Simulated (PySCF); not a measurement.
Ligands exchanged one at a time, B N(CH3)2-H. All species are isolated molecules in the gas phase. One relaxed conformer stands for each flexible species; it need not be the lowest. Strings in code marks are SMILES.

Level of theory: PBE0-D4/def2-TZVP // PBE0-D4/def2-SVP (PySCF). Delta-SCF ions had no search for a lower state. Excitations are Tamm–Dancoff values on a coarser integration grid. The basis has no diffuse functions, so Rydberg states are missing or too high.

```
species                                                                                    LUMO (eV)  brightest of the four lowest singlets (TDA) (eV)  vertical ionisation energy (Delta-SCF) (eV)  S1–T1 gap (TDA) (eV)  S1 oscillator strength
-----------------------------------------------------------------------------------------  ---------  ------------------------------------------------  -------------------------------------------  --------------------  ----------------------
0 of 3 N(CH3)2 replaced by H (`N(C)(B(N(C)C)N(C)C)C`)                                           0.81                                              6.44                                         7.50                  0.10                   0.006
1 of 3 N(CH3)2 replaced by H (`CN(BN(C)C)C` (C–N–B–N torsion -16°, N–B–N–C torsion -16°))       1.02                                                 ?                                         7.62                     ?                   0.006
2 of 3 N(CH3)2 replaced by H                                                                    0.13                                              6.99                                         9.52                  1.99                   0.328
3 of 3 N(CH3)2 replaced by H (`B`)                                                                 ?                                                 –                                            ?                     –                       –
```

Complete the blanks.


- 1 of 3 N(CH3)2 replaced by H (`CN(BN(C)C)C` (C–N–B–N torsion -16°, N–B–N–C torsion -16°)), brightest of the four lowest singlets (TDA) (eV): 6.17
- 1 of 3 N(CH3)2 replaced by H (`CN(BN(C)C)C` (C–N–B–N torsion -16°, N–B–N–C torsion -16°)), S1–T1 gap (TDA) (eV): 0.65
- 3 of 3 N(CH3)2 replaced by H (`B`), LUMO (eV): -1.97
- 3 of 3 N(CH3)2 replaced by H (`B`), vertical ionisation energy (Delta-SCF) (eV): 12.98
